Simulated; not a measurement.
Results of a calculation; reference values are marked as such.
All-electron atom: Mo III in [Kr] 4d4.

Code: a radial shooting solver on a logarithmic mesh with Libxc functionals. Model: non-relativistic Kohn-Sham, BLYP, spin-unpolarised, spherical densities, point nucleus; relativity is left out, which matters for an element this heavy.

Energy parts (hartree):
total: -3976.65864
kinetic: 3974.98059
electron-nucleus: -9441.78321
Hartree: 1611.36170
exchange-correlation: -121.21772

Orbitals (lengths in bohr, moments of r in powers of bohr; <r^-3> diverges for s and p1/2; r(max) is where P^2 peaks; r(90%) holds 90 % of the orbital's charge):
orbital  occ.  eigenvalue (hartree)   <1/r>  <r^-3>  r(90%)   r(max)
1s          2             -711.0089   41.49       -  0.0646  0.02401
2s          2             -99.31290   9.350       -   0.244   0.1342
2p          6             -91.53995   9.345    2305   0.221   0.1055
3s          2             -17.39565   3.240       -   0.651   0.3946
3p          6             -14.40844   3.148   378.7   0.658   0.3820
3d         10              -8.93177   2.969   56.04   0.662   0.3224
4s          2              -2.90591   1.200       -    1.65    1.012
4p          6              -2.05326   1.084   55.01    1.83    1.078
4d          4              -0.77316  0.7736   4.386    2.72    1.335

The highest occupied level is 4d at -21.039 eV. For comparison, the ionisation energy in NIST's Atomic Spectra Database is 27.1 eV (semi-empirical). In exact Kohn-Sham theory the highest level is minus the ionisation energy, but local and semilocal functionals leave it too shallow, through self-interaction and a potential that decays too fast; potentials with the right tail come closer.

Beside tabulated values, note that spin-unpolarised runs miss the spin-polarisation part of the exchange energy of open shells.

The calculation behind this took 0.05 s of wall time on one thread (processor not recorded).
